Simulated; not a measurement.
A set of 12 reactions (redistribution), with CCSD(T)/CBS values in kJ/mol:

```csv
reaction,ΔE
`BB1CN1` + `C[SiH2][SiH](C)Cl` → `CB1CN1` + `B[SiH2][SiH](C)Cl`,12.1
`O[SiH](Br)O[SiH3]` + `C=N[Si](O)(F)Cl` → `C=N[SiH](O)Br` + `O[Si](F)(Cl)O[SiH3]`,2.6
`C[SiH]1[AlH][SiH2]1` + `FC[SiH](S)Cl` → `FC[SiH]1[AlH][SiH2]1` + `C[SiH](S)Cl`,-9.5
`C[Si@H](O)O[Si@@H](O)F` + `C[Se]C` → `C[Se][SiH](O)F` + `CO[SiH](C)O`,137.3
`CC(C)[O][Ti]([OH])([OH])[O]C(C)C` + `[OH][Sn][Cl]` → `CC(C)[O][Ti]([OH])([OH])[OH]` + `CC(C)[O][Sn][Cl]`,8.1
`O[SiH2]SS` + `CB(Cl)CN` → `SS[SiH2]Cl` + `CB(O)CN`,-33.6
`C[B](C)[AlH2]` + `BCC[SiH3]` → `BCB(C)C` + `[AlH2][CH2][SiH3]`,-132.0
`[CH3][In]([Cl])[I]` + `OBCCl` → `[Cl][In]([Cl])[I]` + `CCBO`,-112.1
`C[S][Al]([F])[F]` + `C[Si](C)(S)S` → `C[S][Al]([CH3])[F]` + `C[Si](F)(S)S`,36.3
`F[SiH2][CH2][GeH3]` + `O[SiH2]O[SiH](F)F` → `F[SiH2]O[SiH](F)F` + `O[SiH2][CH2][GeH3]`,5.4
`CB(O)Br` + `[SH][Cd][Cl]` → `CB(S)Br` + `[OH][Cd][Cl]`,150.2
`C[O][Al]([F])[F]` + `C[S][SnH2][CH3]` → `C[O][AlH][F]` + `C[S][SnH]([CH3])[F]`,101.5
```

Calculated with an electronic-structure code (gas phase, PBE0-D4/def2-TZVP geometries, no zero-point term in ΔE). CCSD(T)/CBS is the MP2 limit (def2-TZVPP, def2-QZVPP) plus CCSD(T) − MP2 in def2-TZVPP, frozen cores. DFT in def2-TZVPP. B3LYP here is the variant with VWN-RPA as its local correlation; programs differ in this. def2 core potentials past Kr. For Br, Cd, Ge, I, In, Se, Sn, Ti outer-core shells are correlated without core-valence functions, which leaves a few kJ/mol of doubt a bond. Scalar relativity is left out up to krypton. Each species was taken in one conformer, which may not be the lowest. Close contacts that the SMILES don't draw, and that count in the energies: Cl···B 2.25 Å in `B[SiH2][SiH](C)Cl`.

Problem. Give the mean, mean absolute and largest difference (level minus CCSD(T)/CBS, kJ/mol) for: PBE-D4, r2SCAN-D4, PBE0-D4, B3LYP-D4, ωB97M-V, B2PLYP, PBE, B3LYP, HF/def2-TZVPP, MP2/def2-TZVPP, SCS-MP2/def2-QZVPP, HF/CBS(def2), MP2/CBS(def2), CCSD/CBS(def2). (An estimate is asked.)

Solution. The calculation gave: 
```tsv
level	mean	mean absolute	largest
PBE-D4	-3.7	6.8	-19.4
r2SCAN-D4	-1.5	2.2	-5.7
PBE0-D4	-2.0	3.7	-12.3
B3LYP-D4	-0.8	2.8	-6.1
ωB97M-V	-1.6	3.2	7.7
B2PLYP	-0.1	1.7	6.2
PBE	-3.5	6.8	-20.6
B3LYP	-0.4	4.1	11.1
HF/def2-TZVPP	3.6	9.3	37.9
MP2/def2-TZVPP	0.7	3.3	9.3
SCS-MP2/def2-QZVPP	0.6	2.0	5.4
HF/CBS(def2)	3.7	9.2	38.9
MP2/CBS(def2)	-0.1	2.3	-8.2
CCSD/CBS(def2)	0.7	1.7	6.5
```

The largest T1 diagnostic in the set is 0.021, for `CC(C)[O][Ti]([OH])([OH])[OH]` (customary mark 0.02).

CCSD(T)/CBS is a level of theory with its own doubt, and the functionals carry their triple-zeta basis error, so these figures describe this set and don't rank the functionals.

Wall times of runs on species here (4 to 27 atoms): PBE-D4/def2-TZVPP single point (48 runs), 0.7 to 15 s each on 2 to 10 threads, plus one NVIDIA H100 GPU for 8 of the runs; B3LYP-D4/def2-TZVPP single point (48 runs), 1 to 12 s each on 2 to 10 threads, plus one NVIDIA H100 GPU for 8 of the runs; PBE0-D4/def2-TZVP relaxation (48 runs), 6.5 s to 4.5 min each on 2 to 10 threads, plus one NVIDIA H100 GPU for 9 of the runs; PBE0-D4/def2-TZVP vibrational analysis (31 runs), 16 s to 7.6 min each on 2 to 4 threads, plus one NVIDIA H100 GPU for 2 of the runs. They ran on various AMD EPYC, Arm Neoverse and Intel Xeon processors (where recorded). Some hosts and some GPUs were shared, and the program was a development build.
